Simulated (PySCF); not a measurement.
Geometry:
```csv
atom,x (Å),y (Å),z (Å)
Cu1,0.008,-0.024,-2.788
N2,0.006,-0.012,-0.865
C3,0.789,-0.852,-0.173
C4,0.815,-0.874,1.216
C5,-0.002,0.010,1.916
C6,-0.815,0.883,1.198
C7,-0.782,0.840,-0.190
H8,1.415,-1.530,-0.760
H9,1.470,-1.576,1.734
H10,-0.005,0.018,3.009
H11,-1.472,1.593,1.701
H12,-1.404,1.508,-0.791
I13,0.008,-0.037,-5.185
```

[PySCF 2.14.0 with density-fitted response routines: geometry from PBE0-D3(BJ)/def2-SVP; GIAO B3LYP/pcSseg-1 (pcSseg-2 on Cu, def2-TZVP on I) shieldings; single conformer; one averaged value for each set of equivalent atoms; no solvent model; scalar relativity only through the core potential]

Chemical shifts δ = σref − σ; TMS for 13C (σref 179.24) and 1H (σref 31.38); 15N (σref 263.54) vs NH3, all at this level.

| atoms | nucleus | count | δ (ppm) |
| --- | --- | --- | --- |
| C5 | 13C | 1 | 145.2 |
| N2 | 15N | 1 | ? |
| C4/C6 | 13C | 2 | 131.9 |
| H8/H12 | 1H | 2 | 8.58 |
| C3/C7 | 13C | 2 | 156.1 |
| H9/H11 | 1H | 2 | 7.43 |
| H10 | 1H | 1 | ? |

**Question.** Fill in the missing shifts.

**Answer.** 
- H10: 7.85 ppm, hydrogen on a carbon bonded to 2 C
- N2: 288.7 ppm, nitrogen bonded to 2 C, Cu

I is described by an effective core potential, so it has no shielding of its own here; spin–orbit effects on the atoms bonded to it, which can be large, are absent, and the values of these neighbours are rough. Shifts are as computed, not scaled to solution data. Of 1211 compounds with measured shifts, 218 miss one by over three times the rms of a fit or turn the order of signals round; such compounds aren't used in these exercises. Experimental scales use liquid or dissolved standards, which lie at an offset from isolated NH3 (liquid NH3: subtract about 20 ppm). Unscaled 15N shifts of sp2 nitrogen come out 20 to 40 ppm too high even then.

Time and hardware: the PySCF run behind this (13 atoms in its input) needed 52 s (wall time) on one thread of Arm Neoverse V1, with a peak memory of 1.3 GiB. The host was shared with other jobs.
